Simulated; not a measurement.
Pr2+, configuration [Kr] 4d10 4f3 5s2 5p5.75 6s0.25 (fractional occupations, a model configuration).

Method: scalar-relativistic Kohn-Sham, TASK exchange with Perdew-Wang LDA correlation, spin-polarised, spherical densities, finite nucleus; open shells are filled with parallel spins first (spin-orbit coupling, left out, can overturn this in heavy ions); meta-GGA in the generalised Kohn-Sham scheme; Fermi nuclear charge, rms radius 4.8919 fm; computed with a radial shooting solver on a logarithmic mesh with Libxc functionals.

Energy parts (hartree):
part                       energy
total                  -9235.5232
kinetic                 9807.0524
electron-nucleus      -22378.7506
Hartree                 3550.2905
exchange-correlation    -214.1154

Orbitals (lengths in bohr, moments of r in powers of bohr):
orbital	occ.	eigenvalue (hartree)	<1/r>	<r^2>
1s up	1	-1539.697	64.65	0.0007909
1s down	1	-1539.696	64.65	0.0007909
2s down	1	-249.0805	14.93	0.01256
2s up	1	-249.0803	14.93	0.01256
2p up	3	-222.8824	14.10	0.01003
2p down	3	-222.8820	14.10	0.01003
3s up	1	-54.45293	5.439	0.08488
3s down	1	-54.41146	5.442	0.08479
3p up	3	-46.12171	5.142	0.08489
3p down	3	-46.07974	5.146	0.08478
3d up	5	-34.38978	4.873	0.07228
3d down	5	-34.35665	4.877	0.07214
4s up	1	-11.41508	2.262	0.4408
4s down	1	-11.30139	2.262	0.4404
4p up	3	-8.67218	2.084	0.4983
4p down	3	-8.55576	2.086	0.4977
4d up	5	-4.72225	1.817	0.6191
4d down	5	-4.59908	1.819	0.6183
5s up	1	-2.06965	0.8824	2.542
5s down	1	-1.97186	0.8687	2.617
5p up	3	-1.37181	0.7612	3.335
5p down	2.75	-1.29226	0.7444	3.464
4f up	3	-0.55688	1.230	1.561
6s up	0.25	-0.43584	0.3180	18.26

The highest occupied level is 6s up at -11.860 eV. Summed over all electrons, <r^2> = 45.48 bohr^2, which gives a Langevin (diamagnetic) susceptibility term of -36 x 10^-6 cm^3/mol. The spin density at the nucleus is 7.187 e/bohr^3 (1s -0.265, 2s -0.074, 3s -5.982, 4s -0.144, 5s 7.101, 6s 6.552). Spin moment in Bohr magnetons: 3.5. The density falls to 0.001 e/bohr^3 at r = 3.75 bohr. The electron density at the nucleus is 4.346e+05 e/bohr^3 (large components only).

Run on one thread of a shared host, so times are rough (Intel(R) Xeon(R) Platinum 8259CL CPU @ 2.50GHz): 0.59 s of CPU time, 0.59 s wall, 19 iterations on 2299 mesh points.

Empty levels of this run are not shown, since the potential may be unsettled where no density lies.
